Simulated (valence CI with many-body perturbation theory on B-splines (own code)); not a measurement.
**Cm13+: calculated level list**

Method: configuration interaction combined with many-body perturbation theory (CI+MBPT): five valence electrons over a frozen Dirac-Fock core [Xe] 4f14 5d10, a basis of 7 s, 7 p, 7 d, 7 f, 4 g, 2 h functions for each j, with the one-electron correlation potential Σ1 (screened to all orders), the two-electron term Σ2, the three-electron term Σ3, Breit, model QED; selected single and double excitations, second order for the rest, scaled by the run's own slope (own B-spline code, finite nucleus).

No measured levels were compared; by estimate terms of the open shell hold to a few per cent of their energy, and close levels can change places; configurations with another count of f electrons can be misplaced by thousands of cm⁻¹. Among the levels kept, up to 1600 cm⁻¹ of a level comes from second order outside the variational space, and about a tenth of that is noise between levels of different J, which matters for small intervals.

Levels 136 to 180 of 217, with energies above the lowest level, (5f5/2 6s^2 6p1/2^2) J=5/2. "Leading %" is the weight of the configuration and term that name the level; weights of strongly mixed levels are sums over their largest components and can fall short. In the jj column 3d3/2^4 stands for four electrons in 3d with j = 3/2. Lifetimes count E1, E2, E3, M1 and M2 decay at the calculated energies, and are blank where another channel may lead or the interval is too uncertain; long ones can be off by a factor of two.

```tsv
No.	Configuration	Term	J	E (eV)	Leading %	Lifetime	g	Leading jj
136	5f²6s²6p	²D°	5/2	37.366	56	19.1 μs	1.248	5f7/2^2 6s^2 6p3/2 (85 %)
137	5f²6s²6p	²P°	1/2	37.498	69	17.6 μs	0.620	5f5/2 5f7/2 6s^2 6p3/2 (64 %)
138	5f²6s²6p	²P°	3/2	37.693	47	18.7 μs	1.239	5f7/2^2 6s^2 6p3/2 (55 %)
139	5f²6s6p²	⁴H	13/2	37.701	33	362 ps	1.234	5f7/2^2 6s 6p1/2^2 (52 %)
140	5f²6s6p²	⁴F	5/2	37.766	13	315 ps	1.202	5f5/2 5f7/2 6s 6p1/2^2 (69 %)
141	5f²6s6p²	⁴P	1/2	37.872	46	365 ps	2.756	5f5/2^2 6s 6p1/2^2 (65 %)
142	5f²6s6p²	²H	9/2	37.891	26	258 ps	0.997	5f5/2 5f7/2 6s 6p1/2^2 (75 %)
143	5f²6s6p²	⁴H	7/2	37.992	27	293 ps	0.925	5f5/2 5f7/2 6s 6p1/2^2 (79 %)
144	5f²6s6p²	⁶D	3/2	38.437	24	377 ps	1.576	5f5/2 5f7/2 6s 6p1/2^2 (85 %)
145	5f²6s6p²	²F	5/2	38.961	22	274 ps	1.183	5f5/2 5f7/2 6s 6p1/2^2 (90 %)
146	5f²6s6p²	²I	11/2	39.343	26	283 ps	0.967	5f5/2 5f7/2 6s 6p1/2^2 (89 %)
147	5f²6s6p²	⁴F	3/2	39.449	24	311 ps	1.033	5f5/2 5f7/2 6s 6p1/2^2 (62 %)
148	5f²6s6p²	⁴F	9/2	39.566	22	310 ps	1.179	5f7/2^2 6s 6p1/2^2 (82 %)
149	5f²6s6p²	⁴H	13/2	40.270	27	319 ps	1.112	5f5/2 5f7/2 6s 6p1/2^2 (50 %)
150	5f²6s²6p	²P°	3/2	40.280	80	19.0 μs	1.298	5f7/2^2 6s^2 6p3/2 (73 %)
151	5f6s²6p²	²F°	5/2	40.704	37	9.30 μs	0.994	5f5/2 6s^2 6p3/2^2 (95 %)
152	5f²6s6p²	²P	1/2	40.864	41	256 ps	0.809	5f5/2 5f7/2 6s 6p1/2^2 (72 %)
153	5f²6s6p²	²F	7/2	40.911	26	240 ps	1.084	5f7/2^2 6s 6p1/2^2 (80 %)
154	5f²6s6p²	²I	11/2	40.959	22	255 ps	1.017	5f7/2^2 6s 6p1/2^2 (82 %)
155	5f²6s6p²	⁴P	5/2	41.123	18	302 ps	1.316	5f7/2^2 6s 6p1/2^2 (88 %)
156	5f6s²6p²	⁴F°	7/2	41.239	27	9.09 μs	1.125	5f5/2 6s^2 6p3/2^2 (78 %)
157	5f6s²6p²	²D°	3/2	41.371	49	9.53 μs	0.836	5f5/2 6s^2 6p3/2^2 (87 %)
158	5f³6s6p	⁶K	9/2	41.382	60	2.80 ns	0.640	5f5/2^3 6s 6p1/2 (81 %)
159	5f6s²6p²	²G°	9/2	41.806	34	9.57 μs	1.069	5f5/2 6s^2 6p3/2^2 (90 %)
160	5f²6s6p²	²P	3/2	42.432	24	257 ps	1.203	5f7/2^2 6s 6p1/2^2 (67 %)
161	5f6s²6p²	⁴D°	1/2	42.435	42	9.66 μs	0.370	5f5/2 6s^2 6p3/2^2 (82 %)
162	5f6s²6p²	²G°	9/2	42.661	50	9.66 μs	1.177	5f7/2 6s^2 6p3/2^2 (92 %)
163	5f³6s6p	⁶K	11/2	42.753	57	1.69 ns	0.899	5f5/2^2 5f7/2 6s 6p1/2 (62 %)
164	5f6s²6p²	⁴G°	11/2	42.842	55	10.0 μs	1.192	5f7/2 6s^2 6p3/2^2 (95 %)
165	5f³6s6p	⁶G	3/2	43.563	37	1.38 ns	0.503	5f5/2^3 6s 6p1/2 (56 %)
166	5f6s²6p²	²P°	3/2	43.884	40	9.58 μs	1.129	5f7/2 6s^2 6p3/2^2 (82 %)
167	5f6s²6p²	²F°	7/2	43.983	52	8.88 μs	1.093	5f7/2 6s^2 6p3/2^2 (79 %)
168	5f6s6p³	⁶F	5/2	44.007	22	398 ps	1.083	5f5/2 6s 6p1/2^2 6p3/2 (71 %)
169	5f³6s6p	⁶I	7/2	44.017	24	440 ps	0.843	5f5/2^3 6s 6p1/2 (42 %)
170	5f³6s6p	⁶I	7/2	44.091	18	437 ps	0.934	5f5/2 6s 6p1/2^2 6p3/2 (46 %)
171	5f³6s6p	⁶K	13/2	44.102	44	1.84 ns	1.059	5f5/2^2 5f7/2 6s 6p1/2 (63 %)
172	5f6s²6p²	²D°	5/2	44.146	44	8.38 μs	1.076	5f7/2 6s^2 6p3/2^2 (53 %)
173	5f³6s6p	⁴H	9/2	44.279	31	691 ps	0.924	5f5/2^2 5f7/2 6s 6p1/2 (60 %)
174	5f³6s6p	⁶G	5/2	44.483	33	2.06 ns	0.765	5f5/2^3 6s 6p1/2 (52 %)
175	5f6s6p³	⁴D	1/2	44.539	29	494 ps	-0.030	5f5/2 6s 6p1/2^2 6p3/2 (66 %)
176	5f³6s6p	⁴H	11/2	44.562	19	745 ps	1.058	5f5/2^3 6s 6p1/2 (45 %)
177	5f³6s6p	⁶G	3/2	44.568	24	627 ps	0.733	5f5/2 6s 6p1/2^2 6p3/2 (52 %)
178	5f6s6p³	⁶F	9/2	44.692	15	650 ps	1.167	5f5/2 6s 6p1/2^2 6p3/2 (36 %)
179	5f³6s6p	⁶H	5/2	44.799	41	1.19 ns	0.637	5f5/2^2 5f7/2 6s 6p1/2 (63 %)
180	5f²6s6p²	⁴P	1/2	44.836	42	307 ps	2.051	5f7/2^2 6s 6p1/2^2 (70 %)
```

Where two levels of one J and parity lie close, their mixing, g and order are uncertain.

Cost: the run behind this needed 20 min of wall time on one thread of Intel Xeon at 2.3 GHz. The host was shared, so the time is rough.
